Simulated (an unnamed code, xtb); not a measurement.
PBE against CCSD(T) for [Be(Me)]+, multiplicity 1. Each level is taken at its own relaxed geometries (xtb for GFN-FF, GFN1-xTB, GFN2-xTB; the unnamed code for the rest; where no basis is named, def2-TZVP; correlated levels with the program's default frozen cores; DFT functionals carry a dispersion term only where D3 is named).

The structure compared is the lowest at CCSD(T) among those that both levels reach and that pass the checks made (modes over 15 cm⁻¹, clear bonding, no singlet with degenerate open orbitals and, where defined, T1 under 0.022 for singlets or 0.03 for open shells and <S²> within 0.1 of the pure value). Its geometry at CCSD(T):

```xyz
5

Be    -1.1170    -0.6930    -0.8236
C      0.0884     0.0549     0.0652
H      0.6968    -0.7148     0.5531
H     -0.3768     0.7009     0.8181
H      0.7085     0.6520    -0.6127
```
Charge +1, spin multiplicity 1.

```tsv
quantity	GFN-FF	GFN1-xTB	GFN2-xTB	HF/STO-3G	HF	PBE	MP2/6-31G*	CCSD(T)
mean C–Be bond (Å)	1.815	1.701	1.659	1.698	1.674	[?]	1.667	1.674
mean C–H bond (Å)	1.093	1.093	1.106	1.090	1.085	[?]	1.095	1.096
highest mode (cm⁻¹)	-	3019	2880	3689	3240	[?]	3206	3122
harmonic zero-point energy (kcal/mol)	-	21.35	20.12	26.49	23.38	[?]	22.84	22.15
```

Q: Estimate the withheld PBE values from the levels shown.

A: 
- mean C–Be bond (Å), PBE: 1.658
- mean C–H bond (Å), PBE: 1.103
- highest mode (cm⁻¹), PBE: 3047
- harmonic zero-point energy (kcal/mol), PBE: 21.47

PBE − CCSD(T): mean C–Be bond (Å) -0.016; mean C–H bond (Å) +0.007; highest mode (cm⁻¹) -75; harmonic zero-point energy (kcal/mol) -0.68.

A dash: that level gave no like point that passes the checks, or, for GFN-FF, its modes and saddle points are not compared.

The ab initio and DFT runs are restricted. Only some starts were tried; other isomers or loose complexes may lie lower. Modes are matched by rank, not by symmetry. 

CCSD(T) is a level with limits of its own, so these are differences from it and not errors. Differences are taken before rounding.
MP2/6-31G*, CCSD(T): Frozen core orbitals: 1, fewer than the noble-gas cores hold.
GFN-FF builds its bonding topology from the geometry at which each relaxation starts.
Bonds are judged by distance (1.2 times the sum of covalent radii, 1.32 for bridging hydrogen, 1.5 where pieces are held stiffly; atoms across a flat four-ring of two O, N, S or halogen bridges, and doubly bridged s-block atoms, are not joined).
